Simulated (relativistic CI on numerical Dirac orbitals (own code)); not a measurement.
**Rf78+: q coefficients and field-shift factors**

Computed by Dirac-Coulomb-Breit CI, KLI orbitals optimised for each configuration, derivatives by finite differences, unscaled Slater integrals, QED left out (own radial code, finite nucleus).

Configuration list (outside the closed core [Ne]): 3s2 3p6 3d8, 3s2 3p5 3d9, 3s2 3p4 3d10, 3s 3p6 3d9, 3p6 3d10, 3s 3p5 3d10, 3s2 3p6 3d7 4s, 3s2 3p6 3d7 4p. Levels of other configurations are missing.

With x = (α/α₀)² − 1 an excitation energy changes as ω = ω₀ + qx; K = 2q/ω₀ is the relative enhancement. Terms are leading LS components, so labels can repeat. The field-shift factor is F = δν/δ⟨r²⟩ for the transition from the lowest level.

Lowest level 3s2 3p6 3d8 3F_4.

```tsv
Level	ω₀ (cm⁻¹)	q (cm⁻¹)	K	F (GHz/fm²)
3s2 3p6 3d8 1D_2	119627	18320	0.306	2.24
3s2 3p6 3d8 1S_0	391996	52060	0.266	15.6
3s2 3p6 3d8 3F_3	2712634	2.862e+06	2.11	442
3s2 3p6 3d8 3P_2	2836620	2.87e+06	2.02	444
3s2 3p6 3d8 1G_4	2882888	2.841e+06	1.97	446
3s2 3p6 3d8 3P_1	2914045	2.894e+06	1.99	449
3s2 3p6 3d8 3F_2	5515356	5.728e+06	2.08	884
3s2 3p6 3d8 3P_0	5830672	5.763e+06	1.98	896
3s2 3p5 3d9 3F°_4	7410910	3.316e+06	0.895	851
3s2 3p5 3d9 1D°_2	7543623	3.339e+06	0.885	851
3s2 3p5 3d9 3D°_3	7746628	3.352e+06	0.866	865
3s2 3p5 3d9 1P°_1	7888573	3.375e+06	0.856	822
3s2 3p5 3d9 3D°_2	10314195	6.189e+06	1.2	1300
```

At this charge energies of transitions that change n are usually good to better than 1 %, and those within a shell (Δn = 0) to a few per cent.
